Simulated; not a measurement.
Values are calculated unless marked as measured or tabulated.
All-electron atom: Rn V in [Hg] 6d2 (not the ground configuration).

Code: a radial shooting solver on a logarithmic mesh with Libxc functionals. Model: scalar-relativistic Kohn-Sham, BLYP, spin-unpolarised, spherical densities, point nucleus.

Energy parts (eV):
| part | energy |
|---|---|
| total | -640901.30 |
| kinetic | 735622.94 |
| electron-nucleus | -1604621.67 |
| Hartree | 239499.54 |
| exchange-correlation | -11402.11 |

Orbitals (lengths in bohr, moments of r in powers of bohr; <r^-3> diverges for s and p1/2; r(max) is where P^2 peaks):
orbital	occ.	eigenvalue (eV)	r(max)	<r^-3>
1s	2	-98711.68	0.009115	-
2s	2	-18015.24	0.05338	-
2p	6	-15276.92	0.04490	35880
3s	2	-4455.129	0.1507	-
3p	6	-3681.248	0.1519	8477
3d	10	-2941.565	0.1239	995.3
4s	2	-1099.203	0.3373	-
4p	6	-845.9387	0.3576	2144
4d	10	-568.2883	0.3621	225.5
4f	14	-265.6561	0.3206	48.02
5s	2	-250.2796	0.7189	-
5p	6	-176.1951	0.8000	449.0
5d	10	-94.1299	0.9323	35.36
6s	2	-65.6349	1.587	-
6d	2	-29.0758	2.516	5.118

The highest occupied level is 6d at -29.076 eV. Summed over all electrons, <r^2> = 49.26 bohr^2, which gives a Langevin (diamagnetic) susceptibility term of -39 x 10^-6 cm^3/mol.

Run on one thread of a shared host, so times are rough (Arm Neoverse V2): 0.18 s of CPU time, 0.18 s wall, 15 iterations on 2516 mesh points.
